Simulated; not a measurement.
The same molecule with X = B, Al, Ga. PBE0-D4/def2-TZVP geometries, multiplicity 2. Each molecule was computed in one conformer, which needn't be the lowest.

Scalar relativity is left out up to krypton.

```csv
X,molecule,mean X–C bond length / Å,mean X–O bond length / Å,zero-point energy (PBE0-D4/def2-TZVP) / kJ/mol
B,`C[B]OC`•,1.557,1.332,213.6
Al,`C[O][Al][CH3]`•,1.974,1.693,201.2
```

Q: Give the row for X = Ga, `C[O][Ga][CH3]`•. (An estimate is asked.)

A: the program gave:
```json
{"X": "Ga", "molecule": "`C[O][Ga][CH3]`•", "mean X–C bond length / Å": "1.999", "mean X–O bond length / Å": "1.800", "zero-point energy (PBE0-D4/def2-TZVP) / kJ/mol": "200.4"}
```

From B to Ga the mean X–C bond length rises at each step, by 0.442 Å in all; the mean X–O bond length rises at each step, by 0.468 Å in all; the zero-point energy (PBE0-D4/def2-TZVP) falls at each step, by 13.2 kJ/mol in all.

Wall times of runs on species here: PBE0-D4/def2-TZVP relaxation (3 runs), 9 s to 2.9 min each. They ran on 4 threads of Arm Neoverse V2 (where recorded). Some shared hosts; development build.
